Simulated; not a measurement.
Fe2+, configuration [Ar] 3d6. Method: Dirac Kohn-Sham, PBE, spin-unpolarised, spherical densities, finite nucleus; open shells are shared between the two j in proportion to 2j + 1; Fermi nuclear charge, rms radius 3.7377 fm; computed with a radial shooting solver on a logarithmic mesh with Libxc functionals.

Normalised radial functions P(r) = r R(r) (large component), r in bohr:

```
   r/bohr * 3d3/2, o 4p1/2 (the largest magnitude, 0.935, reaches the edge; | marks zero, & curves that meet)
 0.004947                             &
 0.007439                             &
  0.01119                             &
  0.01682                             &
   0.0251                             *o
  0.03774                             *o
  0.05675                             |* o
  0.08535                             |*  o
   0.1283                             |   *o
   0.1915                             |   o   *
   0.2879                             o             *
    0.433                       o     |                     *
   0.6512                     o       |                          *
   0.9714                          o  |                        *
    1.461                             |        o        *
    2.197                             |        *        o
    3.304                             |  *            o
    4.928                             |*     o
    7.411                             *o
```

3d3/2: eigenvalue -25.811 eV, 0 radial nodes, <r> = 1.08 bohr, 90 % of the charge inside 1.86 bohr. 4p1/2 (empty): eigenvalue -14.376 eV, 2 radial nodes at r = 0.288, 1.07 bohr, <r> = 2.97 bohr, 90 % of the charge inside 4.40 bohr.

Run time: the calculation behind this needed 0.13 s of wall time on one thread of Arm Neoverse N1. The host was shared, so the time is rough.
